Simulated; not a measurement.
The numbers below are computed, except where a source is named.
All-electron atom: Th2+ in [Rn] 5f1 6d1.

Level of theory: scalar-relativistic Kohn-Sham, BLYP, spin-polarised, spherical densities, finite nucleus; open shells are filled with parallel spins first (spin-orbit coupling, left out, can overturn this in heavy ions); Fermi nuclear charge, rms radius 5.7848 fm (a radial shooting solver on a logarithmic mesh with Libxc functionals).

Energy parts (hartree):
| part | energy |
|---|---|
| total | -26434.0284 |
| kinetic | 30778.4296 |
| electron-nucleus | -66602.8108 |
| Hartree | 9844.7170 |
| exchange-correlation | -454.3642 |

Orbitals (lengths in bohr, moments of r in powers of bohr; r(max) is where P^2 peaks):
| orbital | occ. | eigenvalue (hartree) | <r> | r(max) |
|---|---|---|---|---|
| 1s up | 1 | -4039.780 | 0.01410 | 0.008453 |
| 1s down | 1 | -4039.780 | 0.01410 | 0.008453 |
| 2s up | 1 | -749.4688 | 0.05923 | 0.04996 |
| 2s down | 1 | -749.4682 | 0.05923 | 0.04996 |
| 2p up | 3 | -627.7315 | 0.05486 | 0.04243 |
| 2p down | 3 | -627.7311 | 0.05486 | 0.04243 |
| 3s up | 1 | -188.0650 | 0.1528 | 0.1412 |
| 3s down | 1 | -188.0624 | 0.1528 | 0.1412 |
| 3p up | 3 | -154.0547 | 0.1565 | 0.1434 |
| 3p down | 3 | -154.0519 | 0.1565 | 0.1434 |
| 3d up | 5 | -123.4294 | 0.1422 | 0.1171 |
| 3d down | 5 | -123.4271 | 0.1422 | 0.1171 |
| 4s up | 1 | -47.49356 | 0.3318 | 0.3150 |
| 4s down | 1 | -47.49143 | 0.3318 | 0.3150 |
| 4p up | 3 | -36.36727 | 0.3565 | 0.3355 |
| 4p down | 3 | -36.36545 | 0.3565 | 0.3355 |
| 4d up | 5 | -24.79358 | 0.3707 | 0.3390 |
| 4d down | 5 | -24.79158 | 0.3707 | 0.3390 |
| 4f up | 7 | -12.40038 | 0.3703 | 0.2962 |
| 4f down | 7 | -12.39747 | 0.3703 | 0.2962 |
| 5s up | 1 | -10.69795 | 0.6979 | 0.6599 |
| 5s down | 1 | -10.68781 | 0.6976 | 0.6597 |
| 5p up | 3 | -7.30906 | 0.7859 | 0.7328 |
| 5p down | 3 | -7.29578 | 0.7854 | 0.7326 |
| 5d up | 5 | -3.65755 | 0.9329 | 0.8355 |
| 5d down | 5 | -3.64036 | 0.9319 | 0.8350 |
| 5f up | 1 | -0.50802 | 1.663 | 1.175 |
| 5f down | 0 | -0.48239 | 1.663 | 1.171 |
| 6s up | 1 | -2.05920 | 1.551 | 1.421 |
| 6s down | 1 | -2.03261 | 1.548 | 1.419 |
| 6p up | 3 | -1.25353 | 1.900 | 1.696 |
| 6p down | 3 | -1.22413 | 1.899 | 1.693 |
| 6d up | 1 | -0.51419 | 2.871 | 2.420 |
| 6d down | 0 | -0.48839 | 2.922 | 2.434 |

The highest occupied level is 5f up at -13.824 eV. Spin moment in Bohr magnetons: 2.

Timing: the run behind this needed 0.37 s of wall time on one thread (processor not recorded).
